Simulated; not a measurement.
A set of 12 reactions (isomerisation), with CCSD(T)/CBS values in kJ/mol:

| reaction | ΔE |
| --- | --- |
| `C/N=C\[SiH3]` → `C=C(N)[SiH3]` | -42.1 |
| `CO[C]1=N[CH2][AlH]1` → `C=C1[NH][AlH][CH2]O1` | -140.7 |
| `C[SiH](S)C=O` → `C[Si]1(S)CO1` | -43.1 |
| `CC([SiH3])CCl` → `C[SiH2]CCCl` | -44.1 |
| `N[C]1(F)[CH2][GeH2]1` → `C=C[NH][GeH2][F]` | -210.2 |
| `COC1(F)C=C1` → `C#CCOCF` | -56.1 |
| `C=CBB(C)F` → `BBC(F)C=C` | 280.9 |
| `O=C[SiH2][SiH2]F` → `FC1O[SiH2][SiH2]1` | 85.6 |
| `C[SiH](S)C=O` → `S[SiH]1CCO1` | -84.4 |
| `C=[C](C)[AlH][CH3]` → `C=[CH][Al]([CH3])[CH3]` | -38.6 |
| `[CH3][Al]([OH])[SiH2]F` → `O[SiH]([AlH2])CF` | 314.5 |
| `CC([SiH3])CCl` → `CC(C)[SiH2]Cl` | -158.5 |

Gas-phase electronic energies from the program, PBE0-D4/def2-TZVP geometries. CCSD(T)/CBS adds triple-zeta CCSD(T) − MP2 to the extrapolated MP2 energy (def2 sets, frozen cores). Functionals use def2-TZVPP. B3LYP here is the variant with VWN-RPA as its local correlation; programs differ in this. For Ge outer-core shells are correlated without core-valence functions, which leaves a few kJ/mol of doubt a bond. Scalar relativity is left out up to krypton. One conformer a species, not always the lowest. Close contacts that the SMILES don't draw, and that count in the energies: Al···N 2.39 Å in `CO[C]1=N[CH2][AlH]1`.

Problem. Give the mean, mean absolute and largest difference (level minus CCSD(T)/CBS, kJ/mol) for: PBE-D4, r2SCAN-D4, PBE0-D4, B3LYP-D4, ωB97M-V, PBE, r2SCAN, HF/def2-TZVPP, MP2/def2-TZVPP, SCS-MP2/def2-TZVPP, CCSD(T)/def2-TZVPP, MP2/def2-QZVPP, HF/CBS(def2), CCSD/CBS(def2). (An estimate is asked.)

Solution. The program gave:
```tsv
level	mean	mean absolute	largest
PBE-D4	2.4	10.2	23.3
r2SCAN-D4	-1.2	6.1	19.3
PBE0-D4	-0.7	8.5	25.5
B3LYP-D4	0.5	5.9	15.6
ωB97M-V	-1.3	3.9	11.9
PBE	2.7	9.9	22.5
r2SCAN	-1.2	6.0	19.2
HF/def2-TZVPP	-1.8	15.0	-55.7
MP2/def2-TZVPP	-0.7	4.3	10.5
SCS-MP2/def2-TZVPP	0.3	4.7	-17.6
CCSD(T)/def2-TZVPP	0.7	2.9	-5.7
MP2/def2-QZVPP	-1.2	4.6	13.3
HF/CBS(def2)	-2.0	15.1	-59.1
CCSD/CBS(def2)	-1.0	1.8	-5.1
```

The largest T1 diagnostic in the set is 0.015, for `O=C[SiH2][SiH2]F` (customary mark 0.02).

CCSD(T)/CBS is a level of theory with its own doubt, and the functionals carry their triple-zeta basis error, so these figures describe this set and don't rank the functionals.

Wall times of runs on species here (10 to 14 atoms): PBE-D4/def2-TZVPP single point (22 runs), 1.4 to 4.3 s each; r2SCAN-D4/def2-TZVPP single point (22 runs), 1.9 to 8.5 s each; B97M-V/def2-TZVPP single point (6 runs), 3.8 to 15 s each; wB97M-V/def2-TZVPP single point (22 runs), 4.7 to 20 s each; PBE0-D4/def2-TZVP relaxation (22 runs), 21 s to 1.8 min each; CCSD(T)/def2-TZVPP single point (22 runs), 79 s to 11 min each. They ran on 2 to 4 threads of various AMD EPYC, Arm Neoverse and Intel Xeon processors (where recorded). Some hosts were shared, so the times are rough. The program was a development build.
